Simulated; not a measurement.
Results of a calculation; reference values are marked as such.
Kinetic energies: the exact non-interacting value of the Kohn-Sham orbitals and orbital-free approximations, in hartree. Species: N [He] 2s2 2p3; N [He] 2s2 2p3; Rn [Rn]. Level of theory: non-relativistic Kohn-Sham, exchange-only B88, spin-polarised, spherical densities, point nucleus (a radial shooting solver on a logarithmic mesh with Libxc functionals). Every spin shell is full or empty, so the densities are truly spherical. Functionals are evaluated on that one density, not self-consistently.

functional,N,N,Rn
exact,54.4009,54.4009,21866.8
Thomas-Fermi,49.404,49.404,20884
von Weizsacker,44.047,44.047,7553.1
LC94,54.456,54.456,21875
APBEK,54.500,54.500,21880
revAPBEK,54.847,54.847,21909
Perdew 92,54.308,54.308,21725
Thakkar,54.504,54.504,21695
Pearson,52.666,52.666,21692
LKT,78.823,78.823,25254
DePristo-Kress,53.995,53.995,21826

Time and hardware: 3 timed runs behind this needed 0.08 to 0.27 s of wall time each, on one thread (processor not recorded).
